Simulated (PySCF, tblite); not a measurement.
Isomers of C3H11F2NSi2. Calculated harmonic vibrations of the isolated species, GFN2-xTB (tblite), most abundant isotopes, no scaling. Errors from tens to a few hundred cm⁻¹ against measured bands are possible. Modes of hydrogen on silicon can be 10 to 20 % off. One conformer each.

Electronic energies: PBE0/pcSseg-1 single points on the GFN2-xTB geometries (PySCF, gas phase).

| SMILES | electronic energy, lowest = 0 (kcal/mol) |
| --- | --- |
| CNC[C@@H]([SiH3])[SiH](F)F | 0.0 |
| CN([SiH3])C[SiH2]C(F)F | 88.7 |
| C[C@H](N[SiH2][SiH3])C(F)F | 67.5 |
| CN(C)[SiH2]C(F)(F)[SiH3] | 88.8 |
| CCC(F)(F)[SiH2][SiH2]N | 61.6 |
| CC[Si@H](F)N[SiH2]CF | 6.6 |

Q: How do GFN2-xTB zero-point energies change the relative energies?

A: 
```json
{"SMILES": "CNC[C@@H]([SiH3])[SiH](F)F", "ZPE (kcal/mol)": "86.2", "of it from modes above 1550 cm⁻¹": "43.3", "electronic (kcal/mol)": "0.0", "with ZPE, lowest = 0 (kcal/mol)": "0.0", "lowest mode (cm⁻¹)": "44", "rings": "0"}
{"SMILES": "CC[Si@H](F)N[SiH2]CF", "ZPE (kcal/mol)": "86.4", "of it from modes above 1550 cm⁻¹": "44.7", "electronic (kcal/mol)": "6.6", "with ZPE, lowest = 0 (kcal/mol)": "6.8", "lowest mode (cm⁻¹)": "8i", "rings": "0"}
{"SMILES": "CCC(F)(F)[SiH2][SiH2]N", "ZPE (kcal/mol)": "84.4", "of it from modes above 1550 cm⁻¹": "44.0", "electronic (kcal/mol)": "61.6", "with ZPE, lowest = 0 (kcal/mol)": "59.8", "lowest mode (cm⁻¹)": "24", "rings": "0"}
{"SMILES": "C[C@H](N[SiH2][SiH3])C(F)F", "ZPE (kcal/mol)": "83.5", "of it from modes above 1550 cm⁻¹": "42.1", "electronic (kcal/mol)": "67.5", "with ZPE, lowest = 0 (kcal/mol)": "64.8", "lowest mode (cm⁻¹)": "28", "rings": "0"}
{"SMILES": "CN([SiH3])C[SiH2]C(F)F", "ZPE (kcal/mol)": "82.9", "of it from modes above 1550 cm⁻¹": "41.2", "electronic (kcal/mol)": "88.7", "with ZPE, lowest = 0 (kcal/mol)": "85.3", "lowest mode (cm⁻¹)": "23", "rings": "0"}
{"SMILES": "CN(C)[SiH2]C(F)(F)[SiH3]", "ZPE (kcal/mol)": "82.7", "of it from modes above 1550 cm⁻¹": "41.8", "electronic (kcal/mol)": "88.8", "with ZPE, lowest = 0 (kcal/mol)": "85.2", "lowest mode (cm⁻¹)": "53", "rings": "0"}
```

The zero-point energies span 3.7 kcal/mol, from `CN(C)[SiH2]C(F)(F)[SiH3]` to `CC[Si@H](F)N[SiH2]CF`. Slightly imaginary modes are left out of the zero-point energy: `CC[Si@H](F)N[SiH2]CF` 8.4i cm⁻¹. The lowest isomer stays, but the order above it changes.

Q: And how do the electronic energies of GFN2-xTB itself compare?

A: `CNC[C@@H]([SiH3])[SiH](F)F` 0.0; `CC[Si@H](F)N[SiH2]CF` 10.0; `CCC(F)(F)[SiH2][SiH2]N` 66.4; `C[C@H](N[SiH2][SiH3])C(F)F` 60.7; `CN([SiH3])C[SiH2]C(F)F` 66.1; `CN(C)[SiH2]C(F)(F)[SiH3]` 65.8 kcal/mol, lowest = 0. Against the energies above, taken from the same isomer `CNC[C@@H]([SiH3])[SiH](F)F`, the largest difference is 23.0 kcal/mol.

Q: What do entropy and thermal enthalpy add at 298.15 K and 1 bar (rigid rotor, harmonic oscillator, one conformer each)?

A: 
```json
{"SMILES": "CNC[C@@H]([SiH3])[SiH](F)F", "point group": "C1", "symmetry number": "1", "S (cal/(mol K))": "108.0", "H − H(0) (kcal/mol)": "8.11", "ZPE + H − H(0) − TS (kcal/mol)": "62.1"}
{"SMILES": "C[C@H](N[SiH2][SiH3])C(F)F", "point group": "C1", "symmetry number": "1", "S (cal/(mol K))": "112.8", "H − H(0) (kcal/mol)": "8.32", "ZPE + H − H(0) − TS (kcal/mol)": "58.2"}
{"SMILES": "CN(C)[SiH2]C(F)(F)[SiH3]", "point group": "C1", "symmetry number": "1", "S (cal/(mol K))": "110.4", "H − H(0) (kcal/mol)": "8.55", "ZPE + H − H(0) − TS (kcal/mol)": "58.3"}
```

Not tabulated: `CC[Si@H](F)N[SiH2]CF` (lowest mode only 8i cm⁻¹); `CCC(F)(F)[SiH2][SiH2]N` (lowest mode only 24 cm⁻¹); `CN([SiH3])C[SiH2]C(F)F` (lowest mode only 23 cm⁻¹).

Wall times with 19 atoms in the input: PBE0/pcSseg-1 NMR shielding in PySCF (6 runs), 59 to 83 s each. They ran on one thread of Arm Neoverse N1. The hosts were shared with other jobs.
